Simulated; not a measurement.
Correlation energies from several functionals, in hartree. Species: Cn [Rn] 5f14 6d10 7s2; Zn+ [Ar] 3d10 4s1; Cl2+ [Ne] 3s2 3p3. All-electron calculation, non-relativistic Kohn-Sham, PBE, spin-polarised, spherical densities, point nucleus. Program: a radial shooting solver on a logarithmic mesh with Libxc functionals. Every spin shell is full or empty, so the densities are truly spherical. Functionals are evaluated on that one density, not self-consistently.

\begin{tabular}{lrrr}
functional & Cn & Zn+ & Cl2+ \\ \hline
PW92 & -12.205 & -2.6072 & -1.1953 \\
Wigner & -6.0869 & -1.5241 & -0.70539 \\
PBE & -7.4206 & -1.3756 & -0.55402 \\
PBEsol & -8.2425 & -1.5761 & -0.65103 \\
LYP & -6.2578 & -1.3971 & -0.60591 \\
P86 & -8.2945 & -1.5603 & -0.63123 \\
PW91 & -7.9250 & -1.4945 & -0.61245 \\
OP (B88) & -6.1745 & -1.3488 & -0.57970 \\
revTPSS & -7.4677 & -1.3991 & -0.57392 \\
SCAN & -7.4755 & -1.3913 & -0.55292 \\
r2SCAN & -7.4756 & -1.3992 & -0.55830 \\
B95 & -9.2860 & -1.6468 & -0.65499 \\
Tao-Mo & -7.2921 & -1.3119 & -0.50802 \\
\end{tabular}

Run times: 3 timed runs behind this took 0.13 to 0.4 s of wall time each, on one thread (processor not recorded).
